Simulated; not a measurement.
Correlation energies from several functionals, in hartree. Species: Sr+ [Kr] 5s1; Bh [Rn] 5f14 6d5 7s2; No [Rn] 5f14 7s2; Cd [Kr] 4d10 5s2. Calculated with a radial shooting solver on a logarithmic mesh with Libxc functionals: non-relativistic Kohn-Sham, exchange-only B88, spin-polarised, spherical densities, point nucleus. Every spin shell is full or empty, so the densities are truly spherical. Functionals are evaluated on that one density, not self-consistently.

\begin{tabular}{lrrrr}
functional & Sr+ & Bh & No & Cd \\ \hline
PW92 & -3.4016 & -11.538 & -10.971 & -4.5488 \\
VWN5 & -3.4170 & -11.583 & -11.013 & -4.5686 \\
PZ & -3.3996 & -11.548 & -10.984 & -4.5470 \\
Wigner & -1.9384 & -5.7059 & -5.5264 & -2.5592 \\
Chachiyo & -3.3540 & -11.419 & -10.860 & -4.4877 \\
PBE & -1.8238 & -6.9741 & -6.6117 & -2.5317 \\
LYP & -1.8079 & -5.9032 & -5.6492 & -2.4236 \\
P86 & -2.0788 & -7.8050 & -7.4025 & -2.8727 \\
PW91 & -1.9802 & -7.4555 & -7.0693 & -2.7348 \\
AM05 & -3.1464 & -10.942 & -10.391 & -4.2329 \\
OP (B88) & -1.7450 & -5.8144 & -5.5635 & -2.3486 \\
TPSS & -1.8254 & -6.9672 & -6.6091 & -2.5345 \\
SCAN & -1.8256 & -7.0471 & -6.6869 & -2.5382 \\
B95 & -2.2068 & -8.7225 & -8.2679 & -3.0753 \\
Tao-Mo & -1.7449 & -6.8495 & -6.4929 & -2.4447 \\
\end{tabular}

Time and hardware: 4 timed runs behind this took 0.29 to 0.54 s of wall time each, on one thread (processor not recorded).
